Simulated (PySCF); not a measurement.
Screening by computed properties: pick the candidate that meets the target.

All species are isolated and taken at one optimised geometry, non-relativistic unless stated; the electronic structure was computed with PySCF and density fitting.

The conformers computed, where there is a choice (atom-mapped SMILES and torsion angles):
- `[CH3:1][P@H:2](=[S:3])[c:4]1[cH:5][cH:6][cH:7][cH:8][c:9]1[PH2:10]`: C1–P2–C4–C5 39°, H–P10–C9–C8 121°, H–P10–C9–C8 27°
- `[CH2:1]=[C:2]([CH3:3])[C:4](=[O:5])[O:6][CH:7]([CH3:8])[CH3:9]`: C1–C2–C4–O5 -1°, C2–C4–O6–C7 179°, C4–O6–C7–C8 -109°

Question: Wanted: smallest rotational constant above 10 GHz (GFN2-xTB) and HOMO energy below -6.6 eV (PBE0/pcSseg-1), at GFN2-xTB geometries. Which candidate meets both?
A. `C=C(C)C(=O)OC(C)C`
B. `Cc1nn(C)c(Cl)c1C`
C. `C[P@H](=S)c1ccccc1P`
D. `[O+]#[Si-]`

Answer: D. Computed values:
```
            species  smallest rotational constant  HOMO energy
C[P@H](=S)c1ccccc1P                     0.516 GHz     -6.46 eV
   Cc1nn(C)c(Cl)c1C                     0.777 GHz     -6.69 eV
  C=C(C)C(=O)OC(C)C                     0.859 GHz     -7.70 eV
         [O+]#[Si-]                    21.820 GHz     -8.78 eV
```

Question: Wanted: HOMO–LUMO gap above 7.1 eV (PBE0/pcSseg-1) and dipole moment below 3.6 D (PBE0/pcSseg-1), at GFN2-xTB geometries. Which candidate meets both?
A. `C[P@H](=S)c1ccccc1P`
B. `C=C(C)C(=O)OC(C)C`
C. `Cc1nn(C)c(Cl)c1C`
D. `[O+]#[Si-]`

Answer: C. Computed values:
| species | HOMO–LUMO gap | dipole moment |
| --- | --- | --- |
| C[P@H](=S)c1ccccc1P | 5.28 eV | 4.26 D |
| C=C(C)C(=O)OC(C)C | 6.65 eV | 2.04 D |
| [O+]#[Si-] | 6.97 eV | 2.86 D |
| Cc1nn(C)c(Cl)c1C | 7.29 eV | 0.54 D |

Timing: 4 timed runs behind this (PBE0/pcSseg-1 NMR shielding; inputs of 2 to 21 atoms) needed 1.5 s to 1.8 min of wall time each, on one thread of Arm Neoverse V1 (where recorded). Some hosts were shared with other jobs.
